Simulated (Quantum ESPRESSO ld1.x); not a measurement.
Q: These are the eigenvalues of the occupied orbitals of an atom or ion with whole-number occupations (eV). All-electron calculation, scalar-relativistic Kohn-Sham, LDA (Slater exchange, VWN5 correlation), spin-polarised, spherical densities, point nucleus. Program: ld1.x of Quantum ESPRESSO 7.5.

| orbital | eigenvalue |
|---|---|
| 1s up | -118770 |
| 1s down | -118770 |
| 2s up | -26696.8 |
| 2s down | -26682.9 |
| 2p up | -23214.3 |
| 2p down | -23202.3 |
| 3s up | -10318.8 |
| 3s down | -10301.8 |
| 3p up | -9322.63 |
| 3p down | -9306.03 |
| 3d up | -8590.13 |

Which element is it, and in what charge state? The configuration may be excited. Open shells, if any, are filled with parallel spins first.

A: Z = 91, protactinium, charge +71: Pa71+ in [Ar] 3d2. The list shows which subshells hold electrons but not how many an open one holds; the 1s level, -4364.7 hartree, gives Z - s = 93.4 by -(Z - s)^2/2, which with screening and relativity narrows Z to a few neighbours, and the depths of the outer levels then fix element, charge and occupations together.

Run time: the run behind this took 0.7 s on one thread (processor not recorded).
